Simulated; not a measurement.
Reactions of `CC(O)=CCCl`.

Program: an electronic-structure code. Geometries: PBE0-D4/def2-TZVP. ΔE: electronic, gas phase. CCSD(T)/CBS is the MP2 limit (def2-TZVPP, def2-QZVPP) plus CCSD(T) − MP2 in def2-TZVPP, frozen cores. This one scheme is used for every species, atoms too. Double bonds are as drawn, so ΔE can hold a change between cis and trans. Functionals use def2-TZVPP. B3LYP here is the variant with VWN-RPA as its local correlation; programs differ in this. No spin–orbit coupling; open shells (•) take unrestricted orbitals. Spin–orbit coupling would lower the free atoms: a little for C, Cl, O. Bonds to Br are less sure, by a few kJ/mol each and by 10 to 20 or more in all where they break to atoms, as the def2 sets lack core-valence functions. Scalar relativity is left out up to krypton. Each species was taken in one conformer, which may not be the lowest.

```json
{"reaction": "`C/C(O)=C/CCl` → 4 C• + Cl• + 7 H• + O•", "B3LYP-D4 (kJ/mol)": "5190", "PBE-D4 (kJ/mol)": "5348", "ωB97X-V (kJ/mol)": "5196", "B2PLYP (kJ/mol)": "5139", "CCSD(T)/CBS(def2) (kJ/mol)": "5190"}
{"reaction": "`C/C(O)=C/CCl` + H₂ → `C/C=C/CCl` + H₂O", "B3LYP-D4 (kJ/mol)": "-66", "PBE-D4 (kJ/mol)": "-59", "ωB97X-V (kJ/mol)": "-66", "B2PLYP (kJ/mol)": "-73", "CCSD(T)/CBS(def2) (kJ/mol)": "-77"}
{"reaction": "`C/C(O)=C/CCl` + `CCCC` → `CCCCCCl` + `C=C(C)O`", "B3LYP-D4 (kJ/mol)": "2", "PBE-D4 (kJ/mol)": "4", "ωB97X-V (kJ/mol)": "-3", "B2PLYP (kJ/mol)": "1", "CCSD(T)/CBS(def2) (kJ/mol)": "-3"}
{"reaction": "`C/C(O)=C/CCl` + H₂ → `C=C(C)O` + `CCl`", "B3LYP-D4 (kJ/mol)": "-51", "PBE-D4 (kJ/mol)": "-45", "ωB97X-V (kJ/mol)": "-54", "B2PLYP (kJ/mol)": "-57", "CCSD(T)/CBS(def2) (kJ/mol)": "-51"}
{"reaction": "`C/C(O)=C/CCl` → `[CH2]` (triplet) + `C/C(O)=C/Cl`", "B3LYP-D4 (kJ/mol)": "422", "PBE-D4 (kJ/mol)": "431", "ωB97X-V (kJ/mol)": "438", "B2PLYP (kJ/mol)": "419", "CCSD(T)/CBS(def2) (kJ/mol)": "429"}
{"reaction": "`C/C(O)=C/CCl` + HBr → `C/C(O)=C/Br` + `CCl`", "B3LYP-D4 (kJ/mol)": "10", "PBE-D4 (kJ/mol)": "7", "ωB97X-V (kJ/mol)": "10", "B2PLYP (kJ/mol)": "8", "CCSD(T)/CBS(def2) (kJ/mol)": "11"}
{"reaction": "`C/C(O)=C/CCl` → `C=C(Cl)OCC`", "B3LYP-D4 (kJ/mol)": "50", "PBE-D4 (kJ/mol)": "51", "ωB97X-V (kJ/mol)": "50", "B2PLYP (kJ/mol)": "51", "CCSD(T)/CBS(def2) (kJ/mol)": "55"}
{"reaction": "`C/C(O)=C/CCl` + `BBC` → `BBCCCl` + `C=C(C)O`", "B3LYP-D4 (kJ/mol)": "7", "PBE-D4 (kJ/mol)": "7", "ωB97X-V (kJ/mol)": "4", "B2PLYP (kJ/mol)": "6", "CCSD(T)/CBS(def2) (kJ/mol)": "4"}
{"reaction": "`C/C(O)=C/CCl` → `C=CC(Cl)OC`", "B3LYP-D4 (kJ/mol)": "60", "PBE-D4 (kJ/mol)": "67", "ωB97X-V (kJ/mol)": "62", "B2PLYP (kJ/mol)": "62", "CCSD(T)/CBS(def2) (kJ/mol)": "62"}
```

Largest T1 diagnostic: 0.012, for `C/C(O)=C/Cl`.

Wall-clock times of runs on species here (2 to 17 atoms): PBE-D4/def2-TZVPP single point (16 runs), 0.1 to 15 s each on 2 to 4 threads, plus one NVIDIA H100 GPU for 4 of the runs; wB97X-V/def2-TZVPP single point (16 runs), 0.15 to 13 s each on 2 to 4 threads, plus one NVIDIA H100 GPU for 4 of the runs; CCSD(T)/def2-TZVPP single point (16 runs), 0.1 s to 4.5 min each on 2 to 4 threads, plus one NVIDIA H100 GPU for 5 of the runs; PBE0-D4/def2-TZVP vibrational analysis (11 runs), 0.15 s to 3.1 min each on 2 to 4 threads. They ran on various AMD EPYC, Arm Neoverse and Intel Xeon processors (where recorded). Some hosts and some GPUs were shared, and the program was a development build.
